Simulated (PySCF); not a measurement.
Cards and structures have been mixed up. Pair them.

Structures:
1. `C1CC[C@H]2C[C@H]2C1`
2. `[H]B([H])([H])<-[Se](C)C`
3. `C1N(C=C)N(C=C)CC1`
4. `FC(F)[C@]12C[C@@H]3[C@H](C1)[C@@H]32`

Card P (geometry PBE0-D3(BJ)/def2-SVP):
* Rotational constants A, B, C: 4.932, 4.619, 3.339 GHz
* Static isotropic polarisability (wB97X-D/def2-SVPD): 73.2 au
* Strongest line among the 10 lowest singlet transitions (TDDFT wB97X-D/def2-SVPD): S6 at 7.99 eV (155 nm, f = 0.112)
* Lowest triplet excitation (Tamm–Dancoff) (TDA wB97X-D/def2-SVPD): 5.77 eV
* Largest of the computed one-bond spin–spin couplings (means over like bonds) (B3LYP/pcJ-1 (pcSseg-1 on Se), spin–dipole term left out for some pairs): 13C–1H +150.8 (×6), 11B–1H +123.3 (×3) Hz
* Isotropic shieldings of nuclei other than C and H, by class (GIAO KT2/pcSseg-1): 127 (1 B), 1597 (1 Se) ppm

Card Q (geometry PBE0-D3(BJ)/def2-SVP):
- Rotational constants A, B, C: 3.179, 1.433, 1.214 GHz
- Static isotropic polarisability (wB97X-D/def2-SVPD): 73.7 au
- Lowest singlet excitation (TDDFT wB97X-D/def2-SVPD): 7.75 eV (160 nm, f = 0.002)
- HOMO energy (wB97X-D/def2-SVPD): -9.44 eV
- Point group: Cs

Card R (geometry PBE0-D3(BJ)/def2-SVP):
* Rotational constants A, B, C: 2.177, 1.554, 1.113 GHz
* Static isotropic polarisability (wB97X-D/def2-SVPD): 101.7 au
* 13C chemical shifts (computed TMS as zero) by class (GIAO KT2/pcSseg-1): 140.1 (2 C), 80.0 (2 C), 50.2 (2 C), 28.9 (1 C) ppm
* Dipole moment (wB97X-D/def2-SVPD): 2.51 D
* Strongest line among the 10 lowest singlet transitions (TDDFT wB97X-D/def2-SVPD): S6 at 6.67 eV (186 nm, f = 0.199)
* Lowest triplet excitation (Tamm–Dancoff) (TDA wB97X-D/def2-SVPD): 4.11 eV

Card S (geometry PBE0-D3(BJ)/def2-SVP):
- Rotational constants A, B, C: 3.826, 2.991, 2.042 GHz
- Static isotropic polarisability (wB97X-D/def2-SVPD): 76.9 au
- Dipole moment (wB97X-D/def2-SVPD): 0.17 D
- Largest of the computed one-bond spin–spin couplings (means over like bonds) (B3LYP/pcJ-1, spin–dipole term left out): 13C–1H +167.7, 13C–1H +165.5 (×2), 13C–1H +164.2, 13C–1H +133.1 (×2), 13C–1H +132.3 (×2), 13C–1H +131.1 (×2), 13C–1H +131.1 (×2), 13C–13C +44.5 (×2) Hz
- Lowest singlet excitation (TDDFT wB97X-D/def2-SVPD): 7.68 eV (161 nm, f = 0.001)
- Lowest triplet excitation (Tamm–Dancoff) (TDA wB97X-D/def2-SVPD): 7.56 eV
- HOMO energy (wB97X-D/def2-SVPD): -9.39 eV

All species are isolated and taken at one optimised geometry, non-relativistic unless stated; the electronic structure was computed with PySCF and density fitting. NMR classes are plain means over equivalent atoms (diastereotopic ones count apart unless rotation or inversion swaps them), as if these changed places fast.

Task: Which card belongs to which structure?

Result: P = 2, Q = 4, R = 3, S = 1. What ties each card to its structure:
- 1 (card S), C7H12, monoisotopic mass 96.1 u, 7 heavy atoms: an asymmetric top with C = 2.042 GHz; polarisability 76.9 au for 54 electrons; dipole 0.17 D.
- 2 (card P), C2H9BSe, monoisotopic mass 124.0 u, 4 heavy atoms: an asymmetric top with C = 3.339 GHz, the highest such constant on the cards; polarisability 73.2 au for 60 electrons, the smallest shown.
- 3 (card R), C7H12N2, monoisotopic mass 124.1 u, 9 heavy atoms: 7 C in 4 classes; the least shielded carbon (140.1 ppm) is a vinylic carbon bearing nitrogen; an asymmetric top with C = 1.113 GHz, the lowest such constant on the cards; polarisability 101.7 au for 68 electrons, the largest shown; dipole 2.51 D.
- 4 (card Q), C7H8F2, monoisotopic mass 130.1 u, 9 heavy atoms: an asymmetric top with C = 1.214 GHz; polarisability 73.7 au for 68 electrons.

Time and hardware: 12 timed runs behind this (inputs of 13 to 21 atoms) needed 39 s to 4.9 min of wall time each (median 97 s), on one thread of AMD EPYC or Intel Xeon 6975P-C (where recorded). For example: KT2/pcSseg-1 NMR shielding (2 runs, 13 to 21 atoms), 39 to 44 s each; B3LYP/pcJ-1 indirect spin-spin coupling (19 atoms), 95 s; PBE0-D3(BJ)/def2-SVP geometry optimisation (4 runs, 13 to 21 atoms), 43 s to 4.9 min each; TDDFT wB97X-D/def2-SVPD (4 runs, 13 to 21 atoms), 55 s to 4.4 min each. The times give a sense of scale, and aren't a controlled comparison. Some hosts were shared with other jobs, which can slow a run.
